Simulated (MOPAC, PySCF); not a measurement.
System: CsCl, net charge 0, singlet state. SMILES: [Cl-].[Cs+]
Geometry from a B3LYP-D3(BJ)/def2-TZVP (unnamed code) optimisation:
```
Cl
Cs 1 2.9596
```

Unscaled harmonic wavenumbers (cm⁻¹) in rising order, each level at the stationary point that it reaches from this structure (no distance between atoms moves by over 0.3 Å); the order of modes can differ between levels, and a negative number is imaginary. B3LYP-D3(BJ)/def2-TZVP (PySCF, at the structure above): 207.

PM6 (MOPAC): 239. Zero-point energy 0.3 against 0.3 kcal/mol.

PM7 (MOPAC): 193. Zero-point energy 0.3 against 0.3 kcal/mol.
